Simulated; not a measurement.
Species: Ac8+. Configuration: [Xe] 4f14 5d10 6s1 6p(1/2: 2, 3/2: 0) (not the ground configuration). Method: Dirac Kohn-Sham, relativistic LDA (MacDonald-Vosko exchange, VWN5 correlation), spin-unpolarised, spherical densities, finite nucleus; Fermi nuclear charge, rms radius 5.6697 fm; computed with a radial shooting solver on a logarithmic mesh with Libxc functionals.

Unscreened Slater integrals over Kohn-Sham orbitals (hartree). Large and small components are both included. Empty in this configuration: 6p3/2.

| integral | value |
|---|---|
| F0(6p1/2,6p1/2) | 0.55948 |
| F0(6p1/2,6s1/2) | 0.57980 |
| G1(6p1/2,6s1/2) | 0.40189 |
| F0(6p1/2,5d5/2) | 0.65840 |
| G3(6p1/2,5d5/2) | 0.093529 |
| F0(6p1/2,5d3/2) | 0.66202 |
| G1(6p1/2,5d3/2) | 0.094760 |
| F0(6p1/2,6p3/2) | 0.53509 |
| G2(6p1/2,6p3/2) | 0.28338 |
| F0(6s1/2,6s1/2) | 0.60362 |
| F0(6s1/2,5d5/2) | 0.69882 |
| G2(6s1/2,5d5/2) | 0.13466 |
| F0(6s1/2,5d3/2) | 0.70312 |
| G2(6s1/2,5d3/2) | 0.12304 |
| F0(6s1/2,6p3/2) | 0.55164 |
| G1(6s1/2,6p3/2) | 0.34204 |
| F0(5d5/2,5d5/2) | 0.93920 |
| F2(5d5/2,5d5/2) | 0.49946 |
| F4(5d5/2,5d5/2) | 0.34008 |
| F0(5d5/2,5d3/2) | 0.95237 |
| F2(5d5/2,5d3/2) | 0.50569 |
| G2(5d5/2,5d3/2) | 0.50441 |
| G4(5d5/2,5d3/2) | 0.34353 |
| F0(5d5/2,6p3/2) | 0.61527 |
| F2(5d5/2,6p3/2) | 0.22403 |
| G1(5d5/2,6p3/2) | 0.068974 |
| G3(5d5/2,6p3/2) | 0.067618 |
| F0(5d3/2,5d3/2) | 0.96631 |
| F2(5d3/2,5d3/2) | 0.51327 |
| F0(5d3/2,6p3/2) | 0.61834 |
| F2(5d3/2,6p3/2) | 0.21896 |
| G1(5d3/2,6p3/2) | 0.063547 |
| G3(5d3/2,6p3/2) | 0.063537 |
| F0(6p3/2,6p3/2) | 0.51496 |
| F2(6p3/2,6p3/2) | 0.28486 |

The run behind this needed 0.16 s on one thread (processor not recorded).
